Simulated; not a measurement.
Ga4+, 27 electrons, occupied as [Ar] 3d7 4d2 (not the ground configuration). Calculated with a radial shooting solver on a logarithmic mesh with Libxc functionals: non-relativistic Kohn-Sham, LDA (Slater exchange, Perdew-Wang correlation), spin-polarised, spherical densities, point nucleus; open shells are filled with parallel spins first.

Unscreened Slater integrals over Kohn-Sham orbitals (eV). They are taken over the spin-up orbitals.

integral,value
"F0(4d,4d)",10.602
"F2(4d,4d)",5.5571
"F4(4d,4d)",3.7380
"F0(4d,3d)",14.045
"F2(4d,3d)",2.8297
"F4(4d,3d)",1.2791
"G0(4d,3d)",1.0787
"G2(4d,3d)",1.1592
"G4(4d,3d)",0.85798
"F0(4d,3p)",14.051
"F2(4d,3p)",2.6372
"G1(4d,3p)",0.84966
"G3(4d,3p)",0.73854
"F0(4d,3s)",14.067
"G2(4d,3s)",0.75405
"F0(3d,3d)",36.646
"F2(3d,3d)",17.613
"F4(3d,3d)",11.094
"F0(3d,3p)",36.862
"F2(3d,3p)",17.762
"G1(3d,3p)",21.475
"G3(3d,3p)",13.334
"F0(3d,3s)",37.105
"G2(3d,3s)",16.316
"F0(3p,3p)",37.438
"F2(3p,3p)",18.808
"F0(3p,3s)",37.666
"G1(3p,3s)",24.916
"F0(3s,3s)",37.939

Derived for the open shells (J is the average intra-shell exchange parameter used in DFT+U). 3d: Racah B = F2/49 - 5 F4/441 = 0.2337 eV, C = 35 F4/441 = 0.8804 eV, C/B = 3.77, F4/F2 = 0.630, J = (F2 + F4)/14 = 2.050 eV. 4d: Racah B = F2/49 - 5 F4/441 = 0.07103 eV, C = 35 F4/441 = 0.2967 eV, C/B = 4.18, F4/F2 = 0.673, J = (F2 + F4)/14 = 0.6639 eV.

Cost: the run behind this took 0.09 s of wall time on one thread (processor not recorded).
